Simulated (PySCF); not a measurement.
Geometry:
```
atom   x (Å)   y (Å)   z (Å)
  C1  -1.255   1.455  -0.217
  N2  -0.409   0.297   0.080
  C3  -1.219  -0.778   0.663
  C4   0.304  -0.169  -1.134
  C5   1.468  -1.081  -0.765
  C6   2.377  -0.390   0.260
 Al7   1.176   0.758   1.378
  H8  -2.034   1.195  -0.956
  H9  -0.637   2.273  -0.609
 H10  -1.741   1.803   0.705
 H11  -1.708  -0.416   1.576
 H12  -0.583  -1.628   0.939
 H13  -1.987  -1.120  -0.055
 H14  -0.415  -0.646  -1.826
 H15   0.696   0.732  -1.634
 H16   1.075  -2.028  -0.358
 H17   1.988  -1.361  -1.698
 H18   3.102   0.259  -0.263
 H19   2.974  -1.130   0.816
 H20   0.632   0.234   2.797
 H21   1.310   2.351   1.193
```

Geometry: PBE0-D3(BJ)/def2-SVP; GIAO absolute shieldings from PySCF 2.14.0 with density-fitted response routines, gas phase, non-relativistic, averaged over equivalent atoms.

At WP04/pcSseg-1 (196 basis functions, 29 s wall time on 1 thread of an Arm Neoverse V1, shared host):
```tsv
atoms	σ (ppm)
C4	107.2
C1/C3	125.1
C5	143.7
C6	167.8
N2	197.3
Al7	405.8
H20/H21	28.49
H8/H9/H10/H11/H12/H13	29.28
H14/H15	29.37
H16/H17	29.93
H18/H19	31.52
```

Problem. What do these become at PBE0/pcSseg-1?

Solution. 
```tsv
atoms	σ at PBE0/pcSseg-1	change
C4	119.1	+11.9
C1/C3	137.1	+12.0
C5	157.8	+14.1
C6	181.0	+13.2
N2	215.9	+18.6
Al7	389.2	-16.6
H20/H21	27.17	-1.32
H8/H9/H10/H11/H12/H13	28.93	-0.35
H14/H15	29.05	-0.32
H16/H17	29.50	-0.43
H18/H19	31.03	-0.49
```

The largest change is at N2 (donor nitrogen of a Lewis adduct). Cost: 196 basis functions, 31 s wall time on 1 thread of an Arm Neoverse V1, shared host. The order of the carbon signals is the same at both levels.
